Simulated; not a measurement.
System: HTe (charge +1, triplet). 
Structure (B3LYP-D3(BJ)/def2-TZVP minimum search):
```
Te
H 1 1.6751
```
Charge +1, spin multiplicity 3.

Computed values are from the program. Correlated levels leave the core frozen; radicals and triplets are spin-unrestricted; no spin-orbit term is included. The frozen core is the preceding noble-gas configuration, with the filled d and f shells of earlier blocks. In def2 rows, elements after Kr have scalar-relativistic effective core potentials. CBS marks a two-point X^-3 extrapolation of the correlation energy; Hartree-Fock from the larger set.

Problem. What is the vertical ionisation energy (to the doublet) at CCSD(T)/CBS(def2-TZVPPD,def2-QZVPPD)?

Solution. 18.36 eV.

Problem. What is the highest harmonic wavenumber at B3LYP-D3(BJ)/def2-TZVP?

Solution. 2091 cm⁻¹.

Problem. What is the vertical electron affinity (to the doublet; negative means unbound) at CCSD(T)/CBS(def2-TZVPPD,def2-QZVPPD)?

Solution. 8.91 eV.

Problem. What is the T1 diagnostic at CCSD/def2-QZVPPD?

Solution. 0.013.
